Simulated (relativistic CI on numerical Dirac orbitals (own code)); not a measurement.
## Level scheme of Ac XXXV

Method of calculation: Dirac-Coulomb-Breit CI, KLI orbitals optimised for each configuration, model QED, unscaled Slater integrals (own radial code, finite nucleus).

CI space (outside the closed core [Ar] 3d10): 4s2.4p6.4d10.4f9, 4s2.4p6.4d9.4f10, 4s2.4p6.4d10.4f7.5s2, 4s2.4p5.4d10.4f10, 4s.4p6.4d10.4f10, 4p6.4d10.4f11, 4p6.4d10.4f10.5s. Levels of other configurations are missing.

The lowest level is 4s2.4p6.4d10.4f9 6H°_15/2, with 51 % of that term; Hund's rules for 4s2.4p6.4d10.4f9 give 6H° with J = 15/2, in agreement.

| No. | Configuration | Term | J | E (cm⁻¹) | % | jj configuration (%) |
| --- | --- | --- | --- | --- | --- | --- |
| 1 | 4s2.4p6.4d10.4f9 | 6H° | 15/2 | 0.0 | 51 | 4f7/2^3 (81) |
| 2 | 4s2.4p6.4d10.4f9 | 4F° | 9/2 | 29408.6 | 41 | 4f7/2^3 (86) |
| 3 | 4s2.4p6.4d10.4f9 | 4G° | 11/2 | 35789.8 | 39 | 4f7/2^3 (77) |
| 4 | 4s2.4p6.4d10.4f9 | 4D° | 3/2 | 55042.6 | 29 | 4f7/2^3 (90) |
| 5 | 4s2.4p6.4d10.4f9 | 6H° | 13/2 | 61643.8 | 71 | 4f5/2^5 4f7/2^4 (84) |
| 6 | 4s2.4p6.4d10.4f9 | 6F° | 11/2 | 80313.9 | 43 | 4f5/2^5 4f7/2^4 (80) |
| 7 | 4s2.4p6.4d10.4f9 | 6H° | 15/2 | 81437.5 | 31 | 4f5/2^5 4f7/2^4 (75) |
| 8 | 4s2.4p6.4d10.4f9 | 2D° | 5/2 | 81754.3 | 23 | 4f7/2^3 (70) |
| 9 | 4s2.4p6.4d10.4f9 | 6F° | 7/2 | 82907.5 | 30 | 4f7/2^3 (44) |
| 10 | 4s2.4p6.4d10.4f9 | 6H° | 9/2 | 87444.5 | 30 | 4f5/2^5 4f7/2^4 (82) |
| 11 | 4s2.4p6.4d10.4f9 | 4G° | 7/2 | 88391.1 | 29 | 4f5/2^5 4f7/2^4 (83) |
| 12 | 4s2.4p6.4d10.4f9 | 4D° | 1/2 | 104008.5 | 48 | 4f5/2^5 4f7/2^4 (90) |
| 13 | 4s2.4p6.4d10.4f9 | 4K° | 17/2 | 104270.3 | 47 | 4f5/2^5 4f7/2^4 (99) |
| 14 | 4s2.4p6.4d10.4f9 | 6F° | 5/2 | 105343.0 | 42 | 4f5/2^5 4f7/2^4 (80) |
| 15 | 4s2.4p6.4d10.4f9 | 4M° | 21/2 | 107415.5 | 66 | 4f5/2^5 4f7/2^4 (93) |
| 16 | 4s2.4p6.4d10.4f9 | 4L° | 19/2 | 110264.6 | 52 | 4f5/2^5 4f7/2^4 (96) |
| 17 | 4s2.4p6.4d10.4f9 | 4H° | 13/2 | 123514.2 | 27 | 4f5/2^5 4f7/2^4 (87) |
| 18 | 4s2.4p6.4d10.4f9 | 4P° | 5/2 | 124514.9 | 26 | 4f5/2^5 4f7/2^4 (68) |
| 19 | 4s2.4p6.4d10.4f9 | 2H° | 11/2 | 129198.0 | 23 | 4f5/2^5 4f7/2^4 (71) |
| 20 | 4s2.4p6.4d10.4f9 | 2H° | 9/2 | 130491.5 | 24 | 4f5/2^5 4f7/2^4 (72) |
| 21 | 4s2.4p6.4d10.4f9 | 4P° | 3/2 | 135553.1 | 33 | 4f5/2^5 4f7/2^4 (81) |
| 22 | 4s2.4p6.4d10.4f9 | 6P° | 7/2 | 138557.0 | 30 | 4f5/2^5 4f7/2^4 (56) |
| 23 | 4s2.4p6.4d10.4f9 | 6H° | 11/2 | 140318.4 | 44 | 4f5/2^4 4f7/2^5 (69) |
| 24 | 4s2.4p6.4d10.4f9 | 2K° | 15/2 | 140712.8 | 32 | 4f5/2^5 4f7/2^4 (88) |
| 25 | 4s2.4p6.4d10.4f9 | 2H° | 9/2 | 145447.4 | 33 | 4f5/2^5 4f7/2^4 (87) |
| 26 | 4s2.4p6.4d10.4f9 | 4F° | 3/2 | 151538.7 | 49 | 4f5/2^5 4f7/2^4 (79) |
| 27 | 4s2.4p6.4d10.4f9 | 4G° | 7/2 | 151649.5 | 35 | 4f5/2^5 4f7/2^4 (81) |
| 28 | 4s2.4p6.4d10.4f9 | 6F° | 9/2 | 152884.5 | 32 | 4f5/2^4 4f7/2^5 (80) |
| 29 | 4s2.4p6.4d10.4f9 | 4F° | 5/2 | 153963.5 | 30 | 4f5/2^5 4f7/2^4 (86) |
| 30 | 4s2.4p6.4d10.4f9 | 4G° | 11/2 | 160783.6 | 30 | 4f5/2^5 4f7/2^4 (61) |
| 31 | 4s2.4p6.4d10.4f9 | 2I° | 13/2 | 163461.8 | 38 | 4f5/2^5 4f7/2^4 (75) |
| 32 | 4s2.4p6.4d10.4f9 | 4I° | 15/2 | 166179.9 | 30 | 4f5/2^4 4f7/2^5 (88) |
| 33 | 4s2.4p6.4d10.4f9 | 2L° | 17/2 | 170944.0 | 36 | 4f5/2^5 4f7/2^4 (50) |
| 34 | 4s2.4p6.4d10.4f9 | 4F° | 5/2 | 171768.4 | 23 | 4f5/2^4 4f7/2^5 (76) |
| 35 | 4s2.4p6.4d10.4f9 | 2F° | 7/2 | 172415.1 | 40 | 4f5/2^4 4f7/2^5 (71) |
| 36 | 4s2.4p6.4d10.4f9 | 6F° | 3/2 | 173936.6 | 41 | 4f5/2^4 4f7/2^5 (67) |
| 37 | 4s2.4p6.4d10.4f9 | 4H° | 13/2 | 176224.8 | 33 | 4f5/2^4 4f7/2^5 (57) |
| 38 | 4s2.4p6.4d10.4f9 | 4K° | 17/2 | 179800.1 | 37 | 4f5/2^4 4f7/2^5 (91) |
| 39 | 4s2.4p6.4d10.4f9 | 4M° | 19/2 | 180574.2 | 69 | 4f5/2^4 4f7/2^5 (95) |
| 40 | 4s2.4p6.4d10.4f9 | 4I° | 11/2 | 184666.2 | 22 | 4f5/2^4 4f7/2^5 (50) |
| 41 | 4s2.4p6.4d10.4f9 | 4G° | 9/2 | 187384.6 | 28 | 4f5/2^5 4f7/2^4 (54) |
| 42 | 4s2.4p6.4d10.4f9 | 6P° | 5/2 | 188590.9 | 31 | 4f5/2^4 4f7/2^5 (65) |
| 43 | 4s2.4p6.4d10.4f9 | 6P° | 7/2 | 188885.4 | 30 | 4f5/2^4 4f7/2^5 (66) |
| 44 | 4s2.4p6.4d10.4f9 | 4P° | 1/2 | 189293.5 | 66 | 4f5/2^4 4f7/2^5 (83) |
| 45 | 4s2.4p6.4d10.4f9 | 2I° | 13/2 | 190592.2 | 29 | 4f5/2^5 4f7/2^4 (61) |
| 46 | 4s2.4p6.4d10.4f9 | 4K° | 15/2 | 194193.1 | 44 | 4f5/2^4 4f7/2^5 (69) |
| 47 | 4s2.4p6.4d10.4f9 | 2G° | 7/2 | 194399.5 | 28 | 4f5/2^5 4f7/2^4 (46) |
| 48 | 4s2.4p6.4d10.4f9 | 4I° | 13/2 | 200230.6 | 36 | 4f5/2^4 4f7/2^5 (84) |
| 49 | 4s2.4p6.4d10.4f9 | 4I° | 9/2 | 200237.8 | 25 | 4f5/2^5 4f7/2^4 (57) |
| 50 | 4s2.4p6.4d10.4f9 | 2O° | 21/2 | 201459.1 | 39 | 4f5/2^4 4f7/2^5 (90) |
| 51 | 4s2.4p6.4d10.4f9 | 2M° | 19/2 | 203471.0 | 43 | 4f5/2^4 4f7/2^5 (97) |
| 52 | 4s2.4p6.4d10.4f9 | 2I° | 11/2 | 204922.1 | 26 | 4f5/2^4 4f7/2^5 (48) |
| 53 | 4s2.4p6.4d10.4f9 | 6P° | 3/2 | 208137.2 | 41 | 4f5/2^4 4f7/2^5 (87) |
| 54 | 4s2.4p6.4d10.4f9 | 4I° | 15/2 | 210923.0 | 37 | 4f5/2^4 4f7/2^5 (65) |
| 55 | 4s2.4p6.4d10.4f9 | 4F° | 7/2 | 211325.8 | 28 | 4f5/2^4 4f7/2^5 (42) |
| 56 | 4s2.4p6.4d10.4f9 | 4F° | 9/2 | 213276.2 | 39 | 4f5/2^4 4f7/2^5 (75) |
| 57 | 4s2.4p6.4d10.4f9 | 4F° | 7/2 | 214083.8 | 41 | 4f5/2^4 4f7/2^5 (67) |
| 58 | 4s2.4p6.4d10.4f9 | 4K° | 11/2 | 214296.5 | 38 | 4f5/2^4 4f7/2^5 (78) |
| 59 | 4s2.4p6.4d10.4f9 | 4G° | 5/2 | 214543.0 | 44 | 4f5/2^4 4f7/2^5 (70) |
| 60 | 4s2.4p6.4d10.4f9 | 4F° | 5/2 | 216470.4 | 25 | 4f5/2^4 4f7/2^5 (49) |
| 61 | 4s2.4p6.4d10.4f9 | 4G° | 9/2 | 217758.0 | 50 | 4f5/2^4 4f7/2^5 (68) |
| 62 | 4s2.4p6.4d10.4f9 | 2L° | 17/2 | 222620.0 | 54 | 4f5/2^4 4f7/2^5 (83) |
| 63 | 4s2.4p6.4d10.4f9 | 4I° | 11/2 | 222829.2 | 23 | 4f5/2^4 4f7/2^5 (58) |
| 64 | 4s2.4p6.4d10.4f9 | 4P° | 3/2 | 222889.0 | 32 | 4f5/2^5 4f7/2^4 (81) |
| 65 | 4s2.4p6.4d10.4f9 | 4K° | 15/2 | 223098.5 | 40 | 4f5/2^4 4f7/2^5 (56) |
| 66 | 4s2.4p6.4d10.4f9 | 4F° | 5/2 | 225626.1 | 28 | 4f5/2^5 4f7/2^4 (59) |
| 67 | 4s2.4p6.4d10.4f9 | 2O° | 23/2 | 225658.6 | 100 | 4f5/2^4 4f7/2^5 (100) |
| 68 | 4s2.4p6.4d10.4f9 | 2H° | 11/2 | 230224.9 | 39 | 4f5/2^4 4f7/2^5 (53) |
| 69 | 4s2.4p6.4d10.4f9 | 4H° | 13/2 | 233676.4 | 47 | 4f5/2^4 4f7/2^5 (60) |
| 70 | 4s2.4p6.4d10.4f9 | 2P° | 3/2 | 236075.3 | 27 | 4f5/2^5 4f7/2^4 (56) |

Energies count from the lowest computed level; ° marks odd parity. Filled j subshells are mostly left out of the jj labels.

The mean weight of the leading LS term, summed over parents, in these 70 levels is 38 %, and that of the leading jj configuration (from the same eigenvectors) 73 %, so jj coupling describes them better and the LS labels are nominal.

At this charge energies of transitions that change n are usually good to better than 1 %, and those within a shell (Δn = 0) to a few per cent. Terms inside the open d or f shell come out 10 to 20 % too wide with unscaled integrals.

LS names give the leading component of a level, which can be under half, so a name can repeat, a term be missing and a line seem to break the LS rules.

Time and hardware: the calculation behind this took 0.99 s (wall time) on one thread (processor not recorded).
